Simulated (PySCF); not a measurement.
Species: PdCpBr(PH3), C₅H₈BrPPd (singlet state).
Bonds: Pd1–C2, Pd1–C3, Pd1–C4, Pd1–C5, Pd1–C6, Pd1–Br12, Pd1–P13, C2–C3, C2–C6, C3–C4, C4–C5, C5–C6. Hydrogens: H7 on C2; H8 on C3; H9 on C4; H10 on C5; H11 on C6; H14, H15, H16 on P13.

Level of theory: PBE0-D3(BJ)/def2-SVP geometry optimisation, gas phase, def2 core potentials past Kr (PySCF).

Q: What internal coordinates does the optimisation give?

A: 
| bond | length (Å) |
| --- | --- |
| Pd1–C2 | 2.226 |
| Pd1–C3, Pd1–C4 | 2.398 |
| Pd1–C5 | 2.278 |
| Pd1–C6 | 2.317 |
| Pd1–Br12 | 2.440 |
| Pd1–P13 | 2.229 |
| C2–C3, C4–C5 | 1.458 |
| C2–C6 | 1.425 |
| C2–H7 and 4 like bonds | 1.089 |
| C3–C4 | 1.386 |
| C5–C6 | 1.409 |
| P13–H14, P13–H15, P13–H16 | 1.418 |

Bonds in one row agree within 0.01 Å and their mean is given. A selection of angles:
| angle | degrees |
| --- | --- |
| C2–Pd1–C3 | 36.5 |
| C2–Pd1–C4 | 59.2 |
| C2–Pd1–C6 | 36.5 |
| C2–Pd1–Br12 | 163.4 |
| C2–Pd1–P13 | 111.7 |
| C3–Pd1–C4 | 33.6 |
| C3–Pd1–Br12 | 139.3 |
| C3–Pd1–P13 | 120.5 |
| C4–Pd1–Br12 | 109.8 |
| C4–Pd1–P13 | 149.1 |
| C5–Pd1–Br12 | 103.2 |
| C5–Pd1–P13 | 168.7 |
| C6–Pd1–Br12 | 128.2 |
| C6–Pd1–P13 | 133.1 |
| Br12–Pd1–P13 | 84.2 |
| Pd1–C2–C3 | 78.0 |
| Pd1–C2–C6 | 75.2 |
| Pd1–C2–H7 | 121.8 |
| C3–C2–C6 | 108.7 |
| C3–C2–H7 | 124.9 |
| Pd1–C3–C2 | 65.5 |
| Pd1–C3–C4 | 73.5 |
| Pd1–C3–H8 | 123.1 |
| C2–C3–C4 | 107.3 |
| C4–C3–H8 | 126.9 |
| Pd1–C4–C5 | 67.3 |
| Pd1–C5–H10 | 120.3 |
| Pd1–C6–C5 | 70.6 |
| C2–C6–C5 | 106.1 |
| Pd1–P13–H14 | 117.1 |
| Pd1–P13–H15 | 121.5 |
| H14–P13–H15 | 99.0 |

Dihedral angles: C2–Pd1–C4–C3 -38° (synclinal); C2–Pd1–C5–C4 -77° (synclinal). The mirror-image conformer, all signs reversed, is as good.

The C–Pd distances run from 2.226 Å (Pd1–C2) to 2.402 Å (Pd1–C4), a spread of 0.176 Å. P13 (phosphorus bonded to Pd and 3 H) is distorted tetrahedral (angles from 99.0° to 121.5°). The 5 C–C bonds span 1.386 Å (C3–C4) to 1.458 Å (C4–C5), a spread of 0.072 Å. Pd1 (palladium bonded to Br, 5 C and P) has angles from 33.6° to 168.7°.

Point group: C1 (no symmetry element, even within 0.4 Å). No PBE0-D3(BJ)/def2-SVP frequencies stand behind this structure, so it isn't proved a minimum.

Hardware: Arm Neoverse N1, one thread, no GPU, shared host with 64 logical CPUs at a one-minute load of 52. Cost: 29 min wall, 1.0 GiB resident at most. These figures are those of the optimisation.
